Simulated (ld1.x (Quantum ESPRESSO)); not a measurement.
I (Z = 53): TM pseudisation with PW91, fully relativistic reference atom.

ld1.x (Quantum ESPRESSO) 7.5 input, shortened:

```
&input
   title='I', zed=53., rel=2, dft='PW91', iswitch=3,
   config='[Kr] 4d10 5s2 5p4.75', rel_dist='average'
 /
 &inputp
   pseudotype=2, tm=.true., lloc=-2, rcloc=0.95,
   nlcc=.true.
 /
3
4S  1  0   2.00   0.00  1.10  1.10  0.0
4P  2  1   6.00   0.00  1.35  1.35  0.0
4D  3  2  10.00   0.00  0.94  0.94  0.0
 &test
   configts(1)='4s2 4p6 4d10 5s2 5p4.75'
 /
```

Open shells are filled in proportion to 2j + 1 (rel_dist='average').

Occupied shells without a wave of their own: 5p, 5s. They enter only through the test configuration that unscreens the potential, and ld1.x also counts them in the model core charge.

All-electron outer shells of the reference configuration (PW91, scalar-relativistic, ld1.x):

| shell | level (eV) | outermost node (bohr) | outermost maximum (bohr) |
| --- | --- | --- | --- |
| 3p | -861.82 | 0.13 | 0.28 |
| 3d | -608.44 | – | 0.23 |
| 4s | -182.87 | 0.37 | 0.68 |
| 4p | -129.86 | 0.37 | 0.72 |
| 4d | -52.58 | 0.35 | 0.78 |
| 5s | -19.59 | 0.88 | 1.70 |
| 5p | -9.11 | 0.96 | 2.02 |

(1) What does a ghost test show?

(2) Tests: 4s2 4p6 4d10 5s2 5p5; 4s2 4p6 4d10 5s2 5p4; 4s2 4p6 4d10 5s2 5p3; 4s2 4p6 4d10 5s2 5p4.5; 4s2 4p6 4d9 5s2 5p5; 4s2 4p6 4d10 5s2 5p5.3; 4s1 4p6 4d10 5s2 5p5. Which has the largest error in its energy relative to the reference configuration, and how large is it?

Answers

(1) No extra level below or beside the all-electron valence levels (s, p1/2, p3/2, d3/2, d5/2, f tested).

(2) 4s2 4p6 4d10 5s2 5p3, with -958 meV (all-electron minus pseudo) on +29.12 eV.

ld1.x takes every shell without a wave as core, so the model core holds the 5p, 5s electrons as well and exchange and correlation see them twice. This cancels in the reference configuration, but the file is broken for other ones, and its errors say nothing about a proper core correction.

Cost: the run behind this needed 1.9 s (wall time) on one thread (processor not recorded).
